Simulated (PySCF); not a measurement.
# Electron correlation in Po+ (polonium, charge +1)

[Xe] 4f14 5d10 6s2 6p3, high-spin 4S determinant. All numbers are calculated (PySCF 2.14, the spin-free X2C one-electron Hamiltonian (Gaussian nucleus), in aug-cc-pwCVTZ-DK3). Frozen: [Kr] 4d10 4f14; 23 electrons correlated.

MP2 pair energies summed by pair of shells (mhartree):

```tsv
pair	energy	share (%)
5d-5d	-284.44	40.6
5p-5d	-111.31	15.9
5d-6s	-83.12	11.9
5d-6p	-75.69	10.8
6s-6p	-35.87	5.1
5p-5p	-31.59	4.5
5s-5d	-19.96	2.9
5s-5p	-14.52	2.1
5p-6s	-11.88	1.7
6p-6p	-11.66	1.7
5p-6p	-7.92	1.1
6s-6s	-7.53	1.1
5s-5s	-2.66	0.4
5s-6s	-1.17	0.2
5s-6p	-0.87	0.1
```

Total MP2 correlation energy: -700.19 mhartree.

Same-spin part -251.69 and opposite-spin part -448.50 mhartree; SCS-MP2 scales them by 1/3 and 6/5 to -622.09 mhartree.

Spin-orbit coupling is strong in this species, so the high-spin LS determinant is a model state.
